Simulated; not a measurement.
Compare A (`BC(F)C[SiH3]`) with its isomer B (`B[SiH](C)CF`).

Isolated molecules relaxed with PBE0-D4/def2-TZVP; ΔE leaves out vibrations. CCSD(T)/CBS is the MP2 limit (def2-TZVPP, def2-QZVPP) plus CCSD(T) − MP2 in def2-TZVPP, frozen cores. Functionals use def2-TZVPP. B3LYP here is the variant with VWN-RPA as its local correlation; programs differ in this. Each species was taken in one conformer, which may not be the lowest.

Which is lower in electronic energy at CCSD(T)/CBS, and by how much? (Estimate.)

The calculation gave: A, by 1.0 kcal/mol.

Give E(B) − E(A) in kcal/mol with B3LYP-D4, PBE-D4, PBE0-D4, BLYP-D4, ωB97M-V, B3LYP, CCSD(T)/def2-TZVPP. (Estimate.)

Computed: B3LYP-D4 0.6, PBE-D4 0.4, PBE0-D4 0.4, BLYP-D4 0.5, ωB97M-V 2.0, B3LYP 0.2, CCSD(T)/def2-TZVPP 1.4. None reverses the order clearly.

Does the order hold for the free energy at 298.15 K (harmonic terms from PBE0-D4)? (Best estimate.)

Computed: Yes: G(B) − G(A) = +1.5 kcal/mol, for one conformer each. Modes under 60 cm⁻¹, often nearly free rotors, make the harmonic entropy too high.

Largest T1 diagnostic: 0.012.

Leaving LDA and LC-ωPBE aside and taking each functional with its dispersion term where it has one, the values spread over 1.6 kcal/mol, from PBE-D4 to ωB97M-V. LDA lies +4.5 kcal/mol from PBE without D4. From BLYP to BHLYP (50 % exact exchange), in def2-TZVPP and without D4, E(B) − E(A) moves by +1.1 kcal/mol.

Wall-clock times of runs on species here (13 atoms): BLYP-D4/def2-TZVPP single point (2 runs), 2.7 to 4.7 s each; PBE0-D4/def2-TZVPP single point (2 runs), 3.6 to 6.5 s each; MP2/def2-QZVPP single point (2 runs), 32 to 49 s each; CCSD(T)/def2-TZVPP single point (2 runs), 4.1 to 6.1 min each. They ran on 4 threads of Arm Neoverse V1 (where recorded). Some hosts were shared with other jobs. The program was a development build.
